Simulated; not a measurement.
Born–Oppenheimer molecular dynamics of CH$_{7}$BClN (11 atoms, charge 0, multiplicity 1). It starts at the highest image of a converged band. Of that band: Beside the main top the profile has a ripple of under 15 meV (maxima at images 2, 4), which may be a very shallow well or noise. Neighbouring images differ by up to 2.0 eV, so the band resolves the path poorly. A vibrational analysis at the climbing image gives one clearly imaginary mode, 1362i cm⁻¹: a first-order saddle point.

Theory: RKS PBE0-D4/6-31G*.

```
ensemble                      : NVE (velocity Verlet)
time step                     : 0.5 fs
steps asked                   : 184
starting velocities drawn for : 300 K
seed                          : 5227
```

Frames 5 fs apart, positions in Å, forces in eV/Å.

Velocities at 15.0 fs (Å/ps):

```
B 2.59 13.33 -15.50
H -12.70 -28.65 27.80
Cl 0.61 -0.72 2.21
H 3.24 -1.41 12.01
N -0.80 -3.68 -4.99
H -22.33 -10.15 -7.07
C -0.09 -0.42 2.76
H -1.27 -2.20 -7.33
H -0.96 3.01 22.09
H -8.28 6.25 25.35
H 5.23 -28.34 52.11
```

```xyz
11
Properties=species:S:1:pos:R:3:forces:R:3 time_fs=15.0 energy_less_start_eV=-0.319 T=575
B -0.009 0.419 0.328 0.59 1.18 -1.40
H 0.349 -0.070 1.855 0.01 -0.21 0.15
Cl 0.862 -0.884 -0.614 -0.20 0.28 0.42
H -1.194 0.294 0.453 0.15 -0.05 0.17
N 0.548 1.812 0.247 -1.97 -0.96 0.11
H 1.389 1.914 -0.268 0.80 0.12 -0.56
C -0.448 2.851 0.027 -0.34 0.18 -1.33
H -0.020 3.863 0.012 0.21 -0.19 0.13
H -1.028 2.751 -0.953 0.65 -0.03 0.96
H -1.186 2.831 0.821 -0.19 -0.04 0.29
H 0.598 0.633 1.623 0.29 -0.27 1.05
11
Properties=species:S:1:pos:R:3:forces:R:3 time_fs=20.0 energy_less_start_eV=-0.903 T=1078
B 0.007 0.493 0.237 -0.47 -1.05 -0.87
H 0.304 -0.219 2.027 0.02 -0.44 0.51
Cl 0.864 -0.886 -0.602 -0.18 0.58 0.45
H -1.146 0.286 0.522 0.29 0.08 -0.06
N 0.529 1.787 0.222 0.85 0.47 -1.54
H 1.385 1.887 -0.369 -0.96 0.08 0.86
C -0.453 2.852 0.044 0.18 0.50 1.71
H 0.007 3.841 -0.002 0.24 0.00 0.18
H -1.025 2.745 -0.840 -0.76 -0.23 -1.25
H -1.171 2.859 0.900 0.55 -0.04 -0.48
H 0.640 0.437 1.986 0.24 0.05 0.49
11
Properties=species:S:1:pos:R:3:forces:R:3 time_fs=25.0 energy_less_start_eV=-1.129 T=1272
B 0.014 0.542 0.128 -1.06 -3.90 0.22
H 0.290 -0.412 2.303 0.34 0.31 0.32
Cl 0.865 -0.885 -0.586 0.00 0.55 0.16
H -1.050 0.291 0.582 -0.40 0.01 -0.12
N 0.513 1.772 0.178 -0.33 2.35 -0.16
H 1.312 1.900 -0.374 1.56 0.54 -0.70
C -0.458 2.861 0.075 0.12 0.06 -1.51
H 0.081 3.813 0.020 -0.19 0.01 -0.07
H -1.099 2.717 -0.859 0.68 0.53 1.15
H -1.090 2.877 0.938 -0.51 -0.04 0.62
H 0.710 0.194 2.472 -0.22 -0.43 0.07
11
Properties=species:S:1:pos:R:3:forces:R:3 time_fs=30.0 energy_less_start_eV=-1.312 T=1429
B -0.001 0.516 0.024 -0.46 -0.91 1.43
H 0.319 -0.585 2.641 0.12 0.10 0.12
Cl 0.866 -0.880 -0.570 0.42 -0.25 -0.34
H -1.026 0.302 0.606 -0.26 -0.02 -0.45
N 0.503 1.790 0.122 1.57 0.34 -1.75
H 1.390 1.997 -0.403 -1.18 -0.22 0.85
C -0.458 2.873 0.093 0.72 0.59 2.22
H 0.117 3.797 0.035 -0.30 0.34 0.02
H -1.100 2.785 -0.736 -1.06 0.17 -1.20
H -1.068 2.887 1.040 0.54 -0.02 -0.85
H 0.766 -0.101 2.997 -0.10 -0.12 -0.05
11
Properties=species:S:1:pos:R:3:forces:R:3 time_fs=35.0 energy_less_start_eV=-1.293 T=1413
B -0.026 0.471 -0.049 0.13 2.80 1.81
H 0.373 -0.744 3.011 -0.14 -0.11 -0.18
Cl 0.871 -0.877 -0.556 0.97 -1.26 -0.69
H -1.067 0.306 0.528 -0.15 -0.05 -0.52
N 0.507 1.814 0.044 -2.40 -2.23 -0.19
H 1.370 2.082 -0.339 1.36 0.14 -0.67
C -0.450 2.895 0.132 -0.19 0.76 -1.97
H 0.088 3.847 0.054 -0.08 0.04 0.14
H -1.214 2.905 -0.723 0.93 -0.09 1.05
H -0.985 2.889 1.050 -0.57 -0.11 1.03
H 0.803 -0.415 3.511 0.15 0.11 0.17
11
Properties=species:S:1:pos:R:3:forces:R:3 time_fs=40.0 energy_less_start_eV=-1.397 T=1502
B -0.049 0.481 -0.085 0.38 2.33 0.76
H 0.437 -0.895 3.389 0.25 0.10 0.38
Cl 0.881 -0.882 -0.546 0.84 -1.03 -0.42
H -1.151 0.303 0.336 -0.14 0.09 -0.20
N 0.488 1.809 -0.044 -0.32 0.01 -0.56
H 1.441 2.129 -0.329 -1.25 -0.95 0.27
C -0.444 2.932 0.153 0.41 0.06 2.10
H 0.047 3.909 0.106 0.40 -0.19 0.17
H -1.209 3.001 -0.577 -0.95 -0.33 -1.02
H -0.958 2.873 1.167 0.63 0.00 -1.08
H 0.830 -0.738 4.017 -0.25 -0.10 -0.39
11
Properties=species:S:1:pos:R:3:forces:R:3 time_fs=45.0 energy_less_start_eV=-1.508 T=1597
B -0.066 0.536 -0.104 -0.77 -1.08 -0.43
H 0.527 -1.032 3.802 0.08 -0.01 0.17
Cl 0.897 -0.894 -0.539 0.20 0.06 0.11
H -1.248 0.323 0.095 0.51 0.25 0.10
N 0.452 1.801 -0.138 -1.71 1.75 0.74
H 1.401 2.023 -0.305 0.99 0.08 -0.25
C -0.435 2.970 0.195 0.12 -0.62 -2.09
H 0.086 3.931 0.188 0.28 -0.20 -0.20
H -1.294 3.029 -0.541 0.96 -0.03 0.68
H -0.846 2.845 1.157 -0.57 -0.21 1.35
H 0.831 -1.073 4.485 -0.08 0.01 -0.18
11
Properties=species:S:1:pos:R:3:forces:R:3 time_fs=50.0 energy_less_start_eV=-1.361 T=1471
B -0.097 0.572 -0.133 -0.30 -2.34 -1.41
H 0.630 -1.177 4.245 -0.06 0.07 -0.24
Cl 0.915 -0.905 -0.531 -0.32 0.85 0.42
H -1.262 0.390 -0.118 -0.38 -0.15 0.54
N 0.399 1.822 -0.222 1.28 1.81 0.78
H 1.424 1.910 -0.313 -0.93 0.41 0.11
C -0.421 2.994 0.217 1.21 -1.38 1.64
H 0.185 3.905 0.231 -0.18 -0.07 -0.21
H -1.260 3.053 -0.435 -0.77 0.43 -0.58
H -0.790 2.798 1.279 0.39 0.43 -1.28
H 0.820 -1.400 4.921 0.06 -0.07 0.23
11
Properties=species:S:1:pos:R:3:forces:R:3 time_fs=55.0 energy_less_start_eV=-1.350 T=1462
B -0.135 0.561 -0.191 -0.04 -0.34 -1.56
H 0.739 -1.326 4.701 0.04 -0.25 0.39
Cl 0.930 -0.910 -0.521 -0.68 1.20 0.42
H -1.329 0.427 -0.211 0.16 -0.34 0.51
N 0.356 1.868 -0.292 0.10 -1.61 0.87
H 1.363 1.893 -0.304 0.27 0.69 0.00
C -0.390 2.995 0.254 0.02 0.24 -2.29
H 0.254 3.872 0.226 -0.14 0.29 -0.04
H -1.300 3.163 -0.384 0.78 0.05 0.58
H -0.693 2.819 1.245 -0.48 -0.18 1.52
H 0.802 -1.724 5.341 -0.04 0.25 -0.39
11
Properties=species:S:1:pos:R:3:forces:R:3 time_fs=60.0 energy_less_start_eV=-1.376 T=1484
B -0.174 0.542 -0.282 0.61 0.82 -0.71
H 0.853 -1.496 5.197 -0.02 -0.14 0.14
Cl 0.941 -0.908 -0.508 -0.85 1.26 0.17
H -1.368 0.388 -0.190 0.41 -0.24 0.15
N 0.318 1.892 -0.347 0.53 -2.29 0.70
H 1.328 2.014 -0.306 -0.20 -0.22 -0.27
C -0.355 2.998 0.268 -0.46 0.84 1.29
H 0.288 3.886 0.213 0.00 -0.13 0.17
H -1.252 3.288 -0.266 -0.46 -0.18 -0.22
H -0.642 2.836 1.363 0.43 0.14 -1.29
H 0.779 -2.025 5.722 0.02 0.14 -0.14
11
Properties=species:S:1:pos:R:3:forces:R:3 time_fs=65.0 energy_less_start_eV=-1.316 T=1433
B -0.198 0.538 -0.389 1.22 0.51 0.54
H 0.961 -1.694 5.712 0.07 0.22 -0.14
Cl 0.946 -0.897 -0.493 -0.70 1.12 -0.23
H -1.331 0.293 -0.131 -0.15 0.02 -0.21
N 0.286 1.878 -0.390 0.43 -0.42 0.80
H 1.285 2.098 -0.370 -0.25 -0.97 -0.52
C -0.330 3.016 0.293 -0.82 0.76 -1.57
H 0.328 3.885 0.230 0.24 -0.04 -0.06
H -1.270 3.373 -0.171 0.21 -0.49 -0.01
H -0.532 2.861 1.322 -0.18 -0.48 1.26
H 0.763 -2.299 6.083 -0.07 -0.22 0.14
11
Properties=species:S:1:pos:R:3:forces:R:3 time_fs=70.0 energy_less_start_eV=-1.271 T=1393
B -0.199 0.544 -0.483 -0.17 -0.66 1.65
H 1.066 -1.904 6.237 -0.19 -0.39 0.12
Cl 0.947 -0.879 -0.481 -0.30 0.84 -0.58
H -1.306 0.207 -0.126 0.11 0.38 -0.56
N 0.257 1.856 -0.420 -0.25 0.85 0.52
H 1.244 1.994 -0.538 0.44 -0.12 -0.19
C -0.317 3.045 0.302 0.32 -1.28 0.61
H 0.407 3.867 0.236 -0.24 -0.09 -0.17
H -1.282 3.364 -0.101 0.08 -0.12 -0.06
H -0.432 2.809 1.407 -0.01 0.21 -1.20
H 0.749 -2.562 6.434 0.19 0.39 -0.12
```

Of the whole run (92 fs, mean temperature of the second half 1375 K): The conserved energy stayed within 0.24 meV per atom of its start (net change 0.091 meV per atom), so the integration is sound. The kinetic energy rose, since the run started high on the potential surface and went downhill. It ends in pieces (CH5BClN + H2), so much of that is their flight and rotation, not heat. A run of 0.092 ps of so small a system gives no equilibrium averages. The orbitals stay closed-shell, which can raise the energy where a bond breaks towards radicals; this wasn't checked here.

The run took 10 min on 1 thread of Arm Neoverse V1, on a shared host, peak memory 0.18 GiB.
